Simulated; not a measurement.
Computed with an electronic-structure code on PBE0-D4/def2-TZVP structures; ΔE is electronic, products minus reactants. CBS: MP2 limit from def2 TZ/QZ plus the TZ coupled-cluster correction, frozen cores. Functionals use def2-TZVPP. B3LYP here is the variant with VWN-RPA as its local correlation; programs differ in this. def2 core potentials past Kr. For Sn outer-core shells are correlated without core-valence functions, which leaves a few kJ/mol of doubt a bond. Each species was taken in one conformer, which may not be the lowest.

Consider the ligand exchange at the Sn–C bond: `ClB[CH2][SnH3]` + `O[SiH2][SiH3]` → `[SiH3][SiH2][O][SnH3]` + `CBCl`.

(1) Is it downhill or uphill in electronic energy at CCSD(T)/CBS, and by how much? (Best estimate.)

(2) What do these levels give: PBE-D4, r2SCAN-D4, B3LYP-D4, ωB97M-V, PBE, r2SCAN, PBE0, HF/def2-TZVPP, CCSD/def2-TZVPP, CCSD(T)/def2-TZVPP, HF/CBS(def2), MP2/CBS(def2)? (Best estimate.)

Largest T1 diagnostic among the species: 0.014.

Results:

(1) The calculation gave: Downhill: ΔE = -7.2 kcal/mol.

(2) The program gave: PBE-D4 -5.7, r2SCAN-D4 -7.6, B3LYP-D4 -8.5, ωB97M-V -7.4, PBE -6.0, r2SCAN -7.6, PBE0 -6.3, HF/def2-TZVPP -12.7, CCSD/def2-TZVPP -7.5, CCSD(T)/def2-TZVPP -6.8, HF/CBS(def2) -13.4, MP2/CBS(def2) -6.2 kcal/mol.

In def2-TZVPP, CCSD(T) changes the Hartree–Fock value by +5.9 kcal/mol (the triples alone add +0.7 kcal/mol) and MP2 changes it by +6.9 kcal/mol.

Wall times of runs on species here (7 to 12 atoms): PBE-D4/def2-TZVPP single point (4 runs), 1.8 to 3 s each on 2 to 4 threads; CCSD(T)/def2-TZVPP single point (4 runs), 2.4 s to 5.3 min each on 2 to 4 threads, plus one NVIDIA H100 GPU for one of the runs. They ran on AMD EPYC 7R13 or Arm Neoverse V1 (where recorded). Some hosts and some GPUs were shared, so the times are rough. The program was a development build.
